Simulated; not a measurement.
C$_{3}$H$_{2}$FI (`FCC#CI`) at its PBE0-D4/def2-TZVP geometry, where that method's forces vanish. Charge 0, multiplicity 1. I takes the def2 core potential.

```xyz
7

F    -1.6528   -0.7505    0.8684
C    -0.4944   -0.0032    0.9458
C     0.2054    0.0235   -0.3241
C     0.7999    0.0567   -1.3704
I     1.7674    0.1052   -3.0906
H    -0.7667    1.0122    1.2505
H     0.1413   -0.4439    1.7202
```

Task: What forces (eV/Å) does B3LYP-D4/def2-TZVPP give on these atoms? (An estimate is asked.)

Result: Computed: 
```
F1  -0.376 -0.237 -0.007
C2   0.360  0.267  0.134
C3   0.073  0.005 -0.125
C4  -0.174 -0.009  0.308
I5   0.166  0.008 -0.296
H6   0.003 -0.061  0.008
H7  -0.051  0.027 -0.021
```

B3LYP here is the variant with VWN-RPA as its local correlation; programs differ in this.

Wall times of runs on this molecule (7 atoms): PBE0-D4/def2-TZVPP single point, 2.2 s; PBE0-D4/def2-TZVP vibrational analysis, 83 s. They ran on 4 threads (processor not recorded). The program was a development build.
